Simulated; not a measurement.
Reactions of `B[CH](B)[AlH2]`.

Computed with an electronic-structure code on PBE0-D4/def2-TZVP structures; ΔE is electronic, products minus reactants. CCSD(T)/CBS adds triple-zeta CCSD(T) − MP2 to the extrapolated MP2 energy (def2 sets, frozen cores). This one scheme is used for every species. DFT in def2-TZVPP. For Ga, Ge outer-core shells are correlated without core-valence functions, which leaves a few kJ/mol of doubt a bond. Scalar relativity is left out up to krypton. One conformer a species, not always the lowest. Close contacts that the SMILES don't draw, and that count in the energies: H···Al 2.01 Å in `B[CH](B)[AlH2]`.

```csv
reaction,MP2/CBS(def2) (eV),r2SCAN-D4 (eV),CCSD(T)/CBS(def2) (eV)
`B[CH](B)[AlH2]` + `C[NH][GeH3]` → `B[N](C)[GeH3]` + `B[CH2][AlH2]`,-1.01,-0.91,-1.01
`B[CH](B)[AlH2]` + `[SiH3][GaH][SH]` → `B[S][GaH][SiH3]` + `B[CH2][AlH2]`,-0.25,-0.15,-0.24
`B[CH](B)[AlH2]` + `O=COCF` → `BC(F)OC=O` + `B[CH2][AlH2]`,0.85,0.87,0.80
`B[CH](B)[AlH2]` + `CSC=N` → `BN=CSC` + `B[CH2][AlH2]`,-0.58,-0.62,-0.57
`B[CH](B)[AlH2]` + silanol → `[AlH2][O][SiH3]` + `BCB`,-0.88,-0.78,-0.89
`B[CH](B)[AlH2]` + `CC(C)N` → `BNC(C)C` + `B[CH2][AlH2]`,-0.97,-0.92,-0.98
`B[CH](B)[AlH2]` + `O=CN[SiH3]` → `O=C[N]([AlH2])[SiH3]` + `BCB`,-0.15,-0.02,-0.16
`B[CH](B)[AlH2]` + `C#C[SiH2]O` → `BO[SiH2]C#C` + `B[CH2][AlH2]`,-0.76,-0.68,-0.78
`B[CH](B)[AlH2]` + `[SH][GaH][Cl]` → `B[S][GaH][Cl]` + `B[CH2][AlH2]`,-0.28,-0.19,-0.27
`B[CH](B)[AlH2]` + silanol → `BC(B)O[SiH3]` + `[AlH3]`,2.05,1.99,1.93
```

Largest T1 diagnostic: 0.015, for `O=C[N]([AlH2])[SiH3]`.

Wall times of runs on species here (4 to 15 atoms): PBE0-D4/def2-TZVPP single point (23 runs), 0.35 to 6 s each on 2 to 4 threads; PBE0-D4/def2-TZVP vibrational analysis (18 runs), 6 s to 3 min each on 2 to 4 threads, plus one NVIDIA H100 GPU for 2 of the runs. They ran on various AMD EPYC, Arm Neoverse and Intel Xeon processors (where recorded). Some hosts and some GPUs were shared, and the program was a development build.
